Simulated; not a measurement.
`F[SiH2][SiH](F)Br` + `COCOC=O` → `COC[SiH2]F` + `O=CO[SiH](F)Br`  (formal exchange of groups at the Si–Si bond)

Program: an electronic-structure code. Geometries: PBE0-D4/def2-TZVP. ΔE: electronic, gas phase. CBS: MP2 limit from def2 TZ/QZ plus the TZ coupled-cluster correction, frozen cores. DFT in def2-TZVPP. B3LYP here is the variant with VWN-RPA as its local correlation; programs differ in this. For Br outer-core shells are correlated without core-valence functions, which leaves a few kJ/mol of doubt a bond. Scalar relativity is left out up to krypton. One conformer a species, not always the lowest.

`F[SiH2][SiH](F)Br`:

Cartesian coordinates in Å:
```
F 0.596 -0.286 -2.165
Si 0.397 0.698 -0.916
Si -0.533 -0.552 0.845
F -0.776 0.434 2.079
Br 0.919 -2.103 1.454
H 1.718 1.239 -0.516
H -0.504 1.802 -1.333
H -1.816 -1.231 0.553
```

`COCOC=O`:

```xyz
12

C    -0.869    0.337   -1.691
O    -0.932   -0.738   -0.777
C     0.094   -0.766    0.121
O    -0.083    0.318    1.057
C     0.844    0.414    2.002
O     1.786   -0.314    2.133
H     0.096    0.348   -2.214
H    -1.014    1.297   -1.187
H    -1.668    0.186   -2.414
H     0.051   -1.710    0.664
H     1.078   -0.643   -0.351
H     0.616    1.269    2.657
```

`COC[SiH2]F`:

Cartesian coordinates in Å:
```
C 0.482 -0.493 -1.649
O 0.103 -1.174 -0.483
C 0.415 -0.464 0.698
Si -0.857 0.839 1.179
F -2.223 0.110 1.590
H -0.019 0.479 -1.743
H 1.568 -0.327 -1.677
H 0.196 -1.117 -2.496
H 1.419 -0.013 0.640
H 0.458 -1.201 1.509
H -1.175 1.771 0.069
H -0.366 1.591 2.362
```

`O=CO[SiH](F)Br`:

Z-matrix (Å, degrees):
```
Si
F 1 1.580
Br 1 2.183 2 108.7
O 1 1.667 2 103.0 3 -117.6
H 1 1.466 2 109.4 3 122.7
C 4 1.341 1 120.8 2 -171.7
O 6 1.193 4 124.2 1 -0.8
H 6 1.098 4 110.8 1 179.1
```

```tsv
level	ΔE (kcal/mol)	difference from CCSD(T)/CBS
PBE-D4	-28.0	6.0
r2SCAN-D4	-31.9	2.1
PBE0-D4	-29.8	4.2
ωB97M-V	-34.3	-0.3
PBE	-27.4	6.6
r2SCAN	-31.8	2.2
B3LYP	-31.0	3.0
MP2/def2-TZVPP	-36.0	-2.0
SCS-MP2/def2-TZVPP	-35.0	-1.0
CCSD(T)/def2-TZVPP	-33.5	0.5
HF/def2-QZVPP	-34.0	0.0
MP2/def2-QZVPP	-36.4	-2.4
SCS-MP2/def2-QZVPP	-35.5	-1.5
HF/CBS(def2)	-34.0	0.0
MP2/CBS(def2)	-36.5	-2.5
CCSD/CBS(def2)	-34.4	-0.4
CCSD(T)/CBS	-34.0	0
```

Largest T1 diagnostic among the species: 0.014.

From PBE to PBE0 (25 % exact exchange), in def2-TZVPP and without D4, ΔE moves by −1.9 kcal/mol. The D4 term adds −1.1 kcal/mol with B3LYP and −0.5 kcal/mol with PBE0; it sums over pairs of atoms, weighted by their polarisabilities, and B3LYP, whose exchange is more repulsive, gets the larger term.

CCSD(T)/CBS has its own doubt, a few kJ/mol and more with outer-core shells, so smaller differences from it don't rank the levels.

Wall times of runs on species here (8 to 12 atoms): PBE-D4/def2-TZVPP single point (4 runs), 0.9 to 3 s each; r2SCAN-D4/def2-TZVPP single point (4 runs), 1.6 to 6 s each; B97M-V/def2-TZVPP single point (2 runs), 3 to 7.5 s each; MP2/def2-QZVPP single point (4 runs), 7 to 35 s each; PBE0-D4/def2-TZVP relaxation (4 runs), 9.5 to 62 s each; CCSD(T)/def2-TZVPP single point (4 runs), 52 s to 5.4 min each. They ran on 4 threads of various AMD EPYC, Arm Neoverse and Intel Xeon processors (where recorded). Some hosts were shared, and the program was a development build.
